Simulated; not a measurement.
`C[O][Al]([CH3])[OH]` and `[CH3][Al]([OH])[SiH2]F` differ in one atom or group.

PBE0-D4/def2-TZVP geometries, multiplicity 1. Each molecule was computed in one conformer, which needn't be the lowest.

```tsv
property	`C[O][Al]([CH3])[OH]`
size of the dipole moment (ωB97M-V/def2-TZVPP) / D	1.21
HOMO–LUMO gap (ωB97M-V/def2-TZVPP) / eV	11.81
HOMO energy (B3LYP/def2-TZVPP) / eV	-7.73
HOMO energy (PBE0/def2-TZVPP) / eV	-7.95
HOMO energy (ωB97M-V/def2-TZVPP) / eV	-10.31
ideal-gas entropy at 298 K and 1 bar (rigid rotor, harmonic PBE0-D4/def2-TZVP) / J/(mol·K)	385
```

**Question.** Give the same properties after the change, and the shifts. (Estimate.)

**Answer.** Computed: 
| property | `[CH3][Al]([OH])[SiH2]F` | shift |
| --- | --- | --- |
| size of the dipole moment (ωB97M-V/def2-TZVPP) / D | 1.20 | -0.01 |
| HOMO–LUMO gap (ωB97M-V/def2-TZVPP) / eV | 9.85 | -1.96 |
| HOMO energy (B3LYP/def2-TZVPP) / eV | -7.17 | 0.56 |
| HOMO energy (PBE0/def2-TZVPP) / eV | -7.35 | 0.60 |
| HOMO energy (ωB97M-V/def2-TZVPP) / eV | -9.38 | 0.93 |
| ideal-gas entropy at 298 K and 1 bar (rigid rotor, harmonic PBE0-D4/def2-TZVP) / J/(mol·K) | 397 | 12 |

With PBE0 the HOMO rises by 0.60 eV and the LUMO falls by 1.22 eV, so the gap narrows by about 1.82 eV. PBE moves the HOMO by 0.25 eV and ωB97M-V by 0.93 eV. The zero-point energy changes by -58.3 kJ/mol with -3 modes. Dipoles are sizes alone; their direction can turn. Modes under 60 cm⁻¹, often nearly free rotors, make the harmonic entropy too high.

B3LYP here is the variant with VWN-RPA as its local correlation; programs differ in this.

Wall-clock times of runs on species here (11 to 12 atoms): PBE0-D4/def2-TZVPP single point (2 runs), 2.4 to 3.1 s each; B97M-V/def2-TZVPP single point (2 runs), 3.8 to 8 s each; wB97M-V/def2-TZVPP single point (2 runs), 9.5 to 12 s each; PBE0-D4/def2-TZVP relaxation (2 runs), 68 to 91 s each; PBE0-D4/def2-TZVP vibrational analysis (2 runs), 74 s to 2.2 min each. They ran on 4 threads of Arm Neoverse V1 or Arm Neoverse V2 (where recorded). Some hosts were shared, so the times are rough. The program was a development build.
